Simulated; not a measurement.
Isoelectronic series with 79 electrons, each ion in its NIST ground configuration. All-electron calculation, Dirac Kohn-Sham, LDA (Slater exchange, Perdew-Wang correlation), spin-unpolarised, spherical densities, finite nucleus; Fermi nuclear charge, rms radius of each element as measured or else 0.836 A^(1/3) + 0.57 fm. Program: a radial shooting solver on a logarithmic mesh with Libxc functionals. Total energies (hartree) and orbital eigenvalues (hartree):

ion        configuration  E (hartree)     6s1/2     5d5/2     5d3/2     5p3/2
Au    [Xe] 4f14 5d10 6s1  -19033.2538  -0.22392  -0.24064  -0.29716  -2.04238
Hg+   [Xe] 4f14 5d10 6s1  -19646.1798  -0.55492  -0.67519  -0.74457  -2.60754
Tl2+  [Xe] 4f14 5d10 6s1  -20271.5452  -0.94806  -1.19497  -1.27840  -3.26347
Pb3+  [Xe] 4f14 5d10 6s1  -20909.4073  -1.39425  -1.78601  -1.88467  -3.99414
Bi4+  [Xe] 4f14 5d10 6s1  -21559.9156  -1.88855  -2.44048  -2.55559  -4.79071
Po5+  [Xe] 4f14 5d10 6s1  -22223.1495  -2.42786  -3.15335  -3.28616  -5.64766
At6+  [Xe] 4f14 5d10 6s1  -22899.4371  -3.01017  -3.92117  -4.07299  -6.56128
Rn7+  [Xe] 4f14 5d10 6s1  -23588.3712  -3.63393  -4.74147  -4.91365  -7.52899
Fr8+  [Xe] 4f14 5d10 6s1  -24290.8809  -4.29824  -5.61232  -5.80628  -8.54885

Run times: 9 timed runs behind this needed 0.16 to 0.17 s of wall time each (median 0.16 s), on one thread (processor not recorded).
